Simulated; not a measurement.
Cartesian coordinates in Å:
```
Si -0.589 2.368 -1.148
N -0.492 1.365 0.263
C 0.176 0.423 0.611
C 0.840 -0.627 1.022
Ge 0.185 -2.401 0.643
H 0.395 1.963 -2.187
H -1.966 2.250 -1.680
H -0.328 3.762 -0.719
H 1.757 -0.479 1.578
H -0.104 -3.156 1.953
H -1.106 -2.271 -0.179
H 1.233 -3.196 -0.155
```

The species carries charge 0 and has multiplicity 1.

Problem. List the PBE/def2-TZVPP orbital energies in eV. (Best estimate.)

Solution. The calculation gave: Occupied: -10804.43, -1780.23, -1337.79, -1191.21, -1191.20, -1191.20, -380.92, -270.90, -268.95, -162.38, -137.94, -113.83, -113.81, -113.80, -94.71, -94.64, -94.64, -29.66, -29.65, -29.63, -29.58, -29.58, -23.28, -18.59, -14.86, -13.78, -12.03, -11.14, -10.05, -9.95, -8.86, -8.51, -8.24, -8.18, -7.63, -5.46. Lowest empty: -1.66, -0.68, -0.20, 0.28, 0.56, 0.76, 0.82, 0.97.
